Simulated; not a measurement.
Cn56+, configuration [Xe] 6s2 (not the ground configuration).

Method: scalar-relativistic Kohn-Sham, SCAN, spin-unpolarised, spherical densities, finite nucleus; meta-GGA in the generalised Kohn-Sham scheme; Fermi nuclear charge, rms radius 6.07 fm (estimated from 0.836 A^(1/3) + 0.57 fm); computed with a radial shooting solver on a logarithmic mesh with Libxc functionals.

Energy parts (hartree):
part                        energy
total                  -44405.4111
kinetic                 59635.4338
electron-nucleus      -112609.1964
Hartree                  9112.9207
exchange-correlation     -544.5691

Orbitals (lengths in bohr, moments of r in powers of bohr):
orbital  occ.  eigenvalue (hartree)  <1/r>
1s          2             -7179.856  187.1
2s          2             -1553.568  44.19
2p          6             -1195.271  31.37
3s          2             -499.1471  15.83
3p          6             -402.6762  12.40
3d         10             -344.8496  11.12
4s          2             -212.3987  7.274
4p          6             -178.6710  6.023
4d         10             -155.8837  5.471
5s          2             -112.0052  3.921
5p          6             -97.92623  3.371
6s          2             -69.11026  2.444

The highest occupied level is 6s at -1880.6 eV. The electron density at the nucleus is 4.068e+07 e/bohr^3 (large components only). Summed over all electrons, <r^2> = 3.894 bohr^2, which gives a Langevin (diamagnetic) susceptibility term of -3.08 x 10^-6 cm^3/mol. The density falls to 0.001 e/bohr^3 at r = 1.24 bohr.

Cost: the run behind this took 0.2 s on one thread (processor not recorded).
